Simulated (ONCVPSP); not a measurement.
chlorine: ONCV pseudisation with PBE, scalar-relativistic reference atom.

* Element: Cl
* Generator: ONCVPSP 4.0.1
* Type: optimised norm-conserving Vanderbilt (ONCV)
* Functional: PBE
* Relativity: scalar-relativistic
* Frozen core: [Ne]
* Valence charge: 7
* Reference configuration: 3s1.75 3p5.25
* Partial waves: 3s: rc 1.25 bohr, ncon 4, nbas 8, qcut 5.5 1/bohr, 2 projectors, debl 1.5 Ha; 3p: rc 1.50 bohr, ncon 5, nbas 7, qcut 4.5 1/bohr, 2 projectors, debl 2.3 Ha
* Local potential: polynomial inside 1.00 bohr (lpopt 5, dvloc0 -1 Ha)
* Core correction: Teter function, fcfact 5.5, rcfact 1.2

All-electron outer shells of the reference configuration (PBE, scalar-relativistic, ld1.x):

```tsv
shell	level (eV)	outermost node (bohr)	outermost maximum (bohr)
2s	-253.05	0.12	0.36
2p	-191.97	–	0.30
3s	-20.86	0.55	1.27
3p	-8.73	0.53	1.43
```

(1) Does this generation succeed?

Answers

(1) No. ONCVPSP 4.0.1 stopped with "test_data: must have ncon+3 <= nbas <= ncon+5, l= 1": the input breaks a rule of the program on the basis size: nbas must lie between ncon + 3 and ncon + 5.

Timing: the ONCVPSP run behind this lasted 0.01 s of wall time on one thread (processor not recorded).
